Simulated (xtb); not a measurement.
xtb input for C2H7N2, SMILES [NH]CCN, multiplicity 2, GFN2-xTB. 

```
$ xtb mol.xyz --gfn 2 --sp --chrg 0 --uhf 1 --json
$ cat mol.xyz
11

N      1.90013482    -0.17793835    -0.42200145
C      0.72505189    -0.17125803     0.32015033
C     -0.57917474     0.21662173    -0.38954978
N     -1.70711825     0.02791069     0.50527292
H      1.72035230    -0.18745219    -1.42408990
H      0.89341412     0.45751016     1.20976884
H      0.58619635    -1.18731150     0.73884032
H     -0.72710449    -0.43691614    -1.25572798
H     -0.47840088     1.25222437    -0.76037431
H     -1.64062672     0.65901704     1.29719511
H     -2.58020962     0.22093961     0.02788426
```

It prints:

```
[banner left out]
          |                Calculation Setup                |
           -------------------------------------------------



           -------------------------------------------------
          |                 G F N 2 - x T B                 |
           -------------------------------------------------

        Reference                      10.1021/acs.jctc.8b01176
      * Hamiltonian:
        H0-scaling (s, p, d)           1.850000    2.230000    2.230000
        zeta-weighting                 0.500000
      * Dispersion:
        s8                             2.700000
        a1                             0.520000
        a2                             5.000000
        s9                             5.000000
      * Repulsion:
        kExp                           1.500000    1.000000
        rExp                           1.000000
      * Coulomb:
        alpha                          2.000000
        third order                    shell-resolved
        anisotropic                    true
        a3                             3.000000
        a5                             4.000000
        cn-shift                       1.200000
        cn-exp                         4.000000
        max-rad                        5.000000


          ...................................................
          :                      SETUP                      :
          :.................................................:
          :  # basis functions                  23          :
          :  # atomic orbitals                  23          :
          :  # shells                           15          :
          :  # electrons                        25          :
          :  max. iterations                   250          :
          :  Hamiltonian                  GFN2-xTB          :
          :  restarted?                      false          :
          :  GBSA solvation                  false          :
          :  PC potential                    false          :
          :  electronic temp.          300.0000000     K    :
          :  accuracy                    1.0000000          :
          :  -> integral cutoff          0.2500000E+02      :
          :  -> integral neglect         0.1000000E-07      :
          :  -> SCF convergence          0.1000000E-05 Eh   :
          :  -> wf. convergence          0.1000000E-03 e    :
          :  Broyden damping             0.4000000          :
          :  net charge                          0          :
          :  unpaired electrons                  1          :
          ...................................................

 iter      E             dE          RMSdq      gap      omega  full diag
   1    -13.7170227 -0.137170E+02  0.357E+00    9.92       0.0  T
   2    -13.7359776 -0.189549E-01  0.184E+00   10.45       1.0  T
   3    -13.7369604 -0.982800E-03  0.659E-01   10.51       1.0  T
   4    -13.7370992 -0.138822E-03  0.125E-01   10.55       1.0  T
   5    -13.7371556 -0.563571E-04  0.461E-02   10.52       1.0  T
   6    -13.7371569 -0.131083E-05  0.193E-02   10.54       1.6  T
   7    -13.7371579 -0.102231E-05  0.367E-03   10.53       8.2  T
   8    -13.7371580 -0.494122E-07  0.107E-03   10.53      28.3  T
   9    -13.7371580 -0.227668E-08  0.471E-04   10.53      64.0  T
  10    -13.7371580 -0.648292E-09  0.118E-04   10.53     255.8  T

   *** convergence criteria satisfied after 10 iterations ***

         #    Occupation            Energy/Eh            Energy/eV
      -------------------------------------------------------------
         1        2.0000           -0.6473139             -17.6143
       ...           ...                  ...                  ...
         7        2.0000           -0.5095795             -13.8664
         8        2.0000           -0.4870320             -13.2528
         9        2.0000           -0.4759848             -12.9522
        10        2.0000           -0.4592496             -12.4968
        11        2.0000           -0.3848715             -10.4729
        12        1.9999           -0.3740653             -10.1788
        13        1.0001           -0.3562672              -9.6945 (HOMO)
        14                          0.0307433               0.8366 (LUMO)
        15                          0.0847162               2.3052
        16                          0.1075205               2.9258
        17                          0.1255886               3.4174
        18                          0.1425130               3.8780
       ...                                ...                  ...
        23                          0.2839810               7.7275
      -------------------------------------------------------------
                  HL-Gap            0.3870104 Eh           10.5311 eV
             Fermi-level           -0.2639641 Eh           -7.1828 eV

 SCC (total)                   0 d,  0 h,  0 min,  0.005 sec
 SCC setup                      ...        0 min,  0.000 sec (  2.165%)
 Dispersion                     ...        0 min,  0.000 sec (  1.300%)
 classical contributions        ...        0 min,  0.000 sec (  0.512%)
 integral evaluation            ...        0 min,  0.001 sec ( 12.985%)
 iterations                     ...        0 min,  0.002 sec ( 51.026%)
 molecular gradient             ...        0 min,  0.001 sec ( 29.142%)
 printout                       ...        0 min,  0.000 sec (  2.642%)

         :::::::::::::::::::::::::::::::::::::::::::::::::::::
         ::                     SUMMARY                     ::
         :::::::::::::::::::::::::::::::::::::::::::::::::::::
         :: total energy             -13.580028785629 Eh    ::
         :: gradient norm              0.000146354786 Eh/a0 ::
         :: HOMO-LUMO gap             10.531090083571 eV    ::
         ::.................................................::
         :: SCC energy               -13.737156438617 Eh    ::
         :: -> isotropic ES            0.022857633012 Eh    ::
         :: -> anisotropic ES          0.002781336454 Eh    ::
         :: -> anisotropic XC          0.018437346594 Eh    ::
         :: -> dispersion             -0.004442461083 Eh    ::
         :: repulsion energy           0.157127652988 Eh    ::
         :: add. restraining           0.000000000000 Eh    ::
         :: total charge               0.000000000913 e     ::
         :::::::::::::::::::::::::::::::::::::::::::::::::::::

           -------------------------------------------------
          |                Property Printout                |
           -------------------------------------------------

    * Orbital Energies and Occupations

         #    Occupation            Energy/Eh            Energy/eV
      -------------------------------------------------------------
         1        2.0000           -0.6473139             -17.6143
         2        2.0000           -0.6261301             -17.0379
         3        2.0000           -0.5856375             -15.9360
         4        2.0000           -0.5714517             -15.5500
         5        2.0000           -0.5396637             -14.6850
         6        2.0000           -0.5274133             -14.3516
         7        2.0000           -0.5095795             -13.8664
         8        2.0000           -0.4870320             -13.2528
         9        2.0000           -0.4759848             -12.9522
        10        2.0000           -0.4592496             -12.4968
        11        2.0000           -0.3848715             -10.4729
        12        1.9999           -0.3740653             -10.1788
        13        1.0001           -0.3562672              -9.6945 (HOMO)
        14                          0.0307433               0.8366 (LUMO)
Note: The following floating-point exceptions are signalling: IEEE_UNDERFLOW_FLAG IEEE_DENORMAL
normal termination of xtb
        15                          0.0847162               2.3052
        16                          0.1075205               2.9258
        17                          0.1255886               3.4174
        18                          0.1425130               3.8780
        19                          0.1473925               4.0108
        20                          0.2138895               5.8202
        21                          0.2182300               5.9383
        22                          0.2570655               6.9951
        23                          0.2839810               7.7275
      -------------------------------------------------------------
                  HL-Gap            0.3870104 Eh           10.5311 eV
             Fermi-level           -0.2639641 Eh           -7.1828 eV

     #   Z          covCN         q      C6AA      α(0)
     1   7 N        1.770    -0.333    29.440     8.034
     2   6 C        3.731     0.025    20.249     6.423
     3   6 C        3.729     0.015    20.420     6.451
     4   7 N        2.630    -0.344    28.868     7.980
     5   1 H        0.860     0.133     1.522     1.933
     6   1 H        0.923     0.070     2.091     2.261
     7   1 H        0.922     0.104     1.751     2.069
     8   1 H        0.924     0.038     2.475     2.460
     9   1 H        0.923     0.013     2.840     2.636
    10   1 H        0.860     0.138     1.484     1.908
    11   1 H        0.860     0.141     1.462     1.894

 Mol. C6AA /au·bohr⁶  :        868.067046
 Mol. C8AA /au·bohr⁸  :      17619.719194
 Mol. α(0) /au        :         44.049126


Wiberg/Mayer (AO) data.
largest (>0.10) Wiberg bond orders for each atom

 ---------------------------------------------------------------------------
     #   Z sym  total        # sym  WBO       # sym  WBO       # sym  WBO
 ---------------------------------------------------------------------------
     1   7 N    2.391 --     2 C    1.214     5 H    0.964
     2   6 C    3.991 --     1 N    1.214     3 C    0.979     6 H    0.917
                             7 H    0.862
     3   6 C    3.986 --     4 N    1.027     2 C    0.979     8 H    0.973
                             9 H    0.963
     4   7 N    3.007 --     3 C    1.027    10 H    0.968    11 H    0.966
     5   1 H    0.982 --     1 N    0.964
     6   1 H    0.993 --     2 C    0.917
     7   1 H    0.979 --     2 C    0.862
     8   1 H    0.999 --     3 C    0.973
     9   1 H    1.000 --     3 C    0.963
    10   1 H    0.981 --     4 N    0.968
    11   1 H    0.980 --     4 N    0.966
 ---------------------------------------------------------------------------

Topologies differ in total number of bonds
Writing topology from bond orders to xtbtopo.mol

molecular dipole:
                 x           y           z       tot (Debye)
 q only:       -0.583       0.103       0.124
   full:       -1.019       0.455      -0.116       2.852
molecular quadrupole (traceless):
                xx          xy          yy          xz          yz          zz
 q only:       -2.798      -1.011       0.501       0.546       0.417       2.297
  q+dip:       -6.193      -2.381       2.027       1.165       1.370       4.165
   full:       -5.881      -2.474       1.795       0.829       1.384       4.086


           -------------------------------------------------
          | TOTAL ENERGY              -13.580028785629 Eh   |
          | GRADIENT NORM               0.000146354786 Eh/α |
          | HOMO-LUMO GAP              10.531090083571 eV   |
           -------------------------------------------------

------------------------------------------------------------------------
------------------------------------------------------------------------
 total:
 SCF:
```

The run converged.
